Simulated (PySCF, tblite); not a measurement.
Isomers of C18H12

All values: TDA PBE0/6-31G*, gas phase, PySCF SCF with an in-house response code, fitting set def2-universal-JFIT up to Ne and JKFIT beyond, grid level 1 (kernel 0), vertical, one conformer each, geometries GFN2-xTB; core orbitals frozen in the response, virtual orbitals above 1.5 Eh left out for most members. The lowest 6 to 8 singlets were sought, and the brightest is taken among them. The runs took 0.3 to 3 CPU minutes each on shared server CPUs. Energies are electronic, without zero-point or thermal terms, against the lowest isomer listed.

Some members have small gaps, where a closed-shell solution may not be the ground state.

(1) Rank these isomers by DFT energy, most stable first.
A. c1ccc2cc3cc4ccccc4cc3cc2c1
B. c1ccc2c(c1)ccc1c3ccccc3ccc21
C. C=c1ccc2cc(=C)c3c(c2c1)C=C1C=CC=C13
D. c1ccc2c(c1)ccc1ccc3ccccc3c12

(2) Give energies, gaps and lowest singlets for all.

## Answers

(1) B (0.0 kcal/mol), D (6.0 kcal/mol), A (11.3 kcal/mol), C (98.1 kcal/mol).

(2) 
```json
{"isomer": "c1ccc2c(c1)ccc1c3ccccc3ccc21", "DFT energy / kcal/mol": "0.0", "GFN2-xTB energy / kcal/mol": "0.0", "HOMO-LUMO gap / eV": "4.62", "S1 / eV": "3.97", "f(S1)": "0.008"}
{"isomer": "C=c1ccc2cc(=C)c3c(c2c1)C=C1C=CC=C13", "DFT energy / kcal/mol": "98.1", "GFN2-xTB energy / kcal/mol": "85.0", "HOMO-LUMO gap / eV": "2.17", "S1 / eV": "1.43", "f(S1)": "0.009"}
{"isomer": "c1ccc2cc3cc4ccccc4cc3cc2c1", "DFT energy / kcal/mol": "11.3", "GFN2-xTB energy / kcal/mol": "8.5", "HOMO-LUMO gap / eV": "3.04", "S1 / eV": "2.82", "f(S1)": "0.098"}
{"isomer": "c1ccc2c(c1)ccc1ccc3ccccc3c12", "DFT energy / kcal/mol": "6.0", "GFN2-xTB energy / kcal/mol": "3.8", "HOMO-LUMO gap / eV": "4.59", "S1 / eV": "3.81", "f(S1)": "0.000"}
```

Hardware for the timed run behind this: one thread of Arm Neoverse N1. The host was shared with other jobs.
